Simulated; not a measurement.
Reactions of `[SiH3]C(Cl)[TeH]`.

Isolated molecules relaxed with PBE0-D4/def2-TZVP; ΔE leaves out vibrations. CBS: MP2 limit from def2 TZ/QZ plus the TZ coupled-cluster correction, frozen cores. This one scheme is used for every species. DFT in def2-TZVPP. Elements past krypton have def2 core potentials. For Ge, Sn, Te outer-core shells are correlated without core-valence functions, which leaves a few kJ/mol of doubt a bond. Scalar relativity is left out up to krypton. One conformer a species, not always the lowest.

```csv
reaction,PBE0-D4 (kJ/mol),CCSD/CBS(def2) (kJ/mol),ωB97X-V (kJ/mol),CCSD(T)/CBS(def2) (kJ/mol)
`[SiH3]C(Cl)[TeH]` + `O[SiH2][CH2][GeH3]` → `[GeH3][CH2][TeH]` + `O[SiH2]C([SiH3])Cl`,2,1,0,2
`[SiH3]C(Cl)[TeH]` + `[OH][SnH3]` → `[SiH3][O][SnH3]` + `ClC[TeH]`,-94,-106,-104,-101
`[SiH3]C(Cl)[TeH]` + `OC([SiH3])S` → `[SiH3]OC([SiH3])S` + `ClC[TeH]`,-92,-99,-100,-96
`[SiH3]C(Cl)[TeH]` + `F[SiH]1CO1` → `[TeH][SiH]1CO1` + `FC([SiH3])Cl`,118,142,125,142
`[SiH3]C(Cl)[TeH]` + H–F → `FC([SiH3])[TeH]` + HCl,33,40,26,43
`[SiH3]C(Cl)[TeH]` + `F[C]1=[CH][AlH]1` → `[TeH][C]1=[CH][AlH]1` + `FC([SiH3])Cl`,4,4,4,5
`[SiH3]C(Cl)[TeH]` → `[SiH3][Te]CCl`,-60,-56,-56,-55
`[SiH3]C(Cl)[TeH]` + H₂O → `OC([SiH3])Cl` + H₂Te,40,53,33,57
`[SiH3]C(Cl)[TeH]` + `N=C(N)O` → `N/C(O)=N\[SiH3]` + `ClC[TeH]`,-63,-63,-67,-60
`[SiH3]C(Cl)[TeH]` → `ClC[SiH2][TeH]`,-107,-101,-102,-97
```

Largest T1 diagnostic: 0.015, for `F[C]1=[CH][AlH]1`.

Wall times of runs on species here (2 to 13 atoms): PBE0-D4/def2-TZVPP single point (24 runs), 0.15 to 6.5 s each; CCSD(T)/def2-TZVPP single point (24 runs), 0.25 s to 6.7 min each. They ran on 2 to 4 threads of various AMD EPYC, Arm Neoverse and Intel Xeon processors (where recorded). Some hosts were shared, so the times are rough. The program was a development build.
